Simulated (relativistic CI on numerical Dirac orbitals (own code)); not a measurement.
**Slater and spin-orbit integrals, Bh⁹⁹⁺**

Computed by Dirac-Coulomb-Breit CI, KLI orbitals optimised for each configuration, a model potential for QED, unscaled Slater integrals (own radial code, finite nucleus).

Slater integrals F^k, G^k are unscaled and averaged over j, outside the closed core 1s2; ζ comes from projecting the Hamiltonian with its Breit term on Σ l·s of the shell.

- 2s²2p⁴: F^2(2p,2p) = 2.1422e+06, ζ(2p) = 4.6468e+07 cm⁻¹; <r>(2p) = 0.0417, <r^2>(2p) = 0.002184 (bohr units).
- 2s2p⁵: G^1(2s,2p) = 2.4692e+06, ζ(2p) = 4.6464e+07 cm⁻¹; <r>(2s) = 0.04312, <r^2>(2s) = 0.002276, <r>(2p) = 0.04172, <r^2>(2p) = 0.002186 (bohr units).
- 2s²2p³3s: F^2(2p,2p) = 2.1504e+06, ζ(2p) = 4.6832e+07, G^1(2p,3s) = 262330 cm⁻¹; <r>(2p) = 0.04155, <r^2>(2p) = 0.002168, <r>(3s) = 0.1061, <r^2>(3s) = 0.01305 (bohr units).

Averages of the first 10 configurations, taken without configuration mixing, which lowers the lowest level and can move excited configurations by several eV; other configurations of the list can lie among them:

| Configuration | Parity | States | Average energy above the lowest level (eV) |
| --- | --- | --- | --- |
| 2s²2p⁴ | even | 15 | 5766.6 |
| 2s2p⁵ | odd | 12 | 12289.4 |
| 2p⁶ | even | 1 | 18918.4 |
| 2s²2p³3s | odd | 40 | 26092.9 |
| 2s²2p³3p | even | 120 | 27988.0 |
| 2s²2p³3d | odd | 200 | 29319.4 |
| 2p⁵3s | odd | 12 | 39171.7 |
| 2p⁵3p | even | 36 | 41040.6 |
| 2s2p⁴3s | even | 60 | 32578.9 |
| 2p⁵3d | odd | 60 | 42375.2 |

The run behind this took 0.93 s of wall time on one thread (processor not recorded).
